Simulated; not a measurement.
`C[SiH](F)[SiH2]O` + H₂ → `C[SiH](F)[SiH3]` + H₂O at 700 K and 1 bar (hydrogenolysis of the Si–O bond).

Computed with an electronic-structure code on PBE0-D4/def2-TZVP structures; ΔE is electronic, products minus reactants. CCSD(T)/CBS adds triple-zeta CCSD(T) − MP2 to the extrapolated MP2 energy (def2 sets, frozen cores). This one scheme is used for every species. One conformer a species, not always the lowest.

| species | CCSD(T)/CBS energy (Eh) | H − E (kJ/mol) | S (J/(mol·K)) |
| --- | --- | --- | --- |
| `C[SiH](F)[SiH2]O` | -795.50494 | 303.2 | 523.9 |
| H₂ | -1.17544 | 46.8 | 155.3 |
| `C[SiH](F)[SiH3]` | -720.28056 | 274.2 | 474.7 |
| H₂O | -76.37941 | 80.5 | 218.4 |

H − E and S are ideal-gas, rigid-rotor, harmonic terms from PBE0-D4/def2-TZVP, for one conformer and one mirror image of each species. The MP2-based limit puts H₂ 0.8 mEh under its directly extrapolated value; such offsets cancel only in part. 1 Eh = 2625.50 kJ/mol, R = 8.31446 J/(mol·K).

Problem. By hand: ΔE, ΔH, ΔS and ΔG.

Solution. ΔE = (-720.28056) + (-76.37941) − (-795.50494) − (-1.17544) = 0.02041 Eh = 53.6 kJ/mol. Δ(H − E) = 274.2 + 80.5 − 303.2 − 46.8 = 4.7, so ΔH = 58.3 kJ/mol. ΔS = 474.7 + 218.4 − 523.9 − 155.3 = 13.9 J/(mol·K). ΔG = 58.3 − 700 × (13.9)/1000 = 48.6 kJ/mol.

Problem. By hand: the equilibrium constant, and the temperature at which ΔG would vanish if ΔH and ΔS stayed fixed.

Solution. log₁₀ K = −ΔG/(RT ln 10) = -3.6. ΔG = 0 at ΔH/ΔS = 4194 K, far beyond where these terms or the molecules hold.

The number of gas molecules stays the same, so ΔS is small and ΔH decides. A doubt of 5 kJ/mol in ΔE shifts log₁₀ K by 0.4 here. Other conformers and mirror images would add mixing entropy, several J/(mol·K) or more a flexible species. Modes under 60 cm⁻¹, often nearly free rotors, make the harmonic entropy too high. These are equilibria of isolated gas molecules and say nothing of rates. Largest T1 diagnostic: 0.012 (customary marks: 0.02 for closed shells, 0.045 for open ones).

Wall times of runs on species here (2 to 12 atoms): PBE0-D4/def2-TZVP relaxation (4 runs), 0.15 to 82 s each; PBE0-D4/def2-TZVP vibrational analysis (4 runs), 0.15 s to 11 min each. They ran on 2 to 4 threads of Intel Xeon Platinum 8488C (where recorded). Some hosts were shared, so the times are rough. The program was a development build.
